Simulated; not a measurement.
Program: an electronic-structure code.

The input (input.yaml):

```yaml
crystal:
  lattice:
    - [6.64, 0.0, 0.0]
    - [-3.32, 5.750409, 0.0]
    - [0.0, 0.0, 15.15]
  atoms:
    - { symbol: Mo, position: [-0.04702956, 0.03955268, 0.16751873] }
    - { symbol: Se, position: [0.28972962, 0.20785294, 0.27256299] }
    - { symbol: Se, position: [0.28998176, 0.20733856, 0.05995316] }
    - { symbol: Mo, position: [-0.04322924, 0.54071929, 0.16818381] }
    - { symbol: Se, position: [0.29068607, 0.70814932, 0.27695385] }
    - { symbol: Se, position: [0.28864151, 0.7064881, 0.05854849] }
    - { symbol: Mo, position: [0.45883413, 0.03859089, 0.16691405] }
    - { symbol: Se, position: [0.78922435, 0.20679601, 0.27695365] }
    - { symbol: Se, position: [0.7910312, 0.20879918, 0.05858572] }
    - { symbol: Mo, position: [0.45779019, 0.5444451, 0.16743159] }
    - { symbol: Se, position: [0.78935447, 0.70788622, 0.27675891] }
    - { symbol: Se, position: [0.79049647, 0.70700193, 0.05891106] }
    - { symbol: Ge, position: [0.26229227, 0.23455307, 0.43678189] }
    - { symbol: H, position: [0.17137994, -0.0390462, 0.4355382] }
    - { symbol: H, position: [0.52980061, 0.30077451, 0.43642369] }
basis:
  ecutwfc: 420.0
kpoints:
  mp_grid: { grid: [2, 2, 1] }
hamiltonian:
  xc: pbesol
  pseudopotentials: { kind: paw, paw: { folder: soft_1 } }
scf:
  occupations: { method: fermi_dirac, width: 0.02 }
  lower_state_search: "off"
  max_iter: 82
neb:
  images: 7
  f_tol: 0.05
  initial_path: idpp
  max_iterations: 8
  spring: 10.0
  final_atoms:
    - { symbol: Mo, position: [-0.00891033, 0.00060849, 0.17336089] }
    - { symbol: Se, position: [0.31450033, 0.1725479, 0.28574099] }
    - { symbol: Se, position: [0.32362288, 0.16911149, 0.06545806] }
    - { symbol: Mo, position: [0.0061993, 0.50733647, 0.17426861] }
    - { symbol: Se, position: [0.30886491, 0.64715567, 0.2947828] }
    - { symbol: Se, position: [0.31626306, 0.66444743, 0.05734112] }
    - { symbol: Mo, position: [0.46752714, -0.02032444, 0.17382563] }
    - { symbol: Se, position: [0.81708263, 0.16814027, 0.28161993] }
    - { symbol: Se, position: [0.81619892, 0.16953143, 0.06670229] }
    - { symbol: Mo, position: [0.4773513, 0.50704686, 0.17348237] }
    - { symbol: Se, position: [0.82201968, 0.66245088, 0.28179221] }
    - { symbol: Se, position: [0.82218454, 0.66071907, 0.06509649] }
    - { symbol: Ge, position: [0.23496248, 0.36173622, 0.42669201] }
    - { symbol: H, position: [-0.35531974, -0.16694582, 0.1710374] }
  order_check: true
```

Run as:

```bash
$ dft run input.yaml --threads 2 --pin off --max-ram 5120MiB --backend cpu --events-out ev --progress --plain --runs-dir out
```

**Question.** What does the program answer?

**Answer.** The input was rejected before any iteration.

```
Error: invalid value for `neb.final_atoms`: lists 14 atoms but crystal.atoms has 15 — the final endpoint must contain the same atoms in the same order
```

Timing: the PBEsol path search behind this (15 atoms in its input) lasted 0.02 s of wall time on 2 threads of Intel Xeon Platinum 8488C (Sapphire Rapids). The host was shared, and the program was a development build.
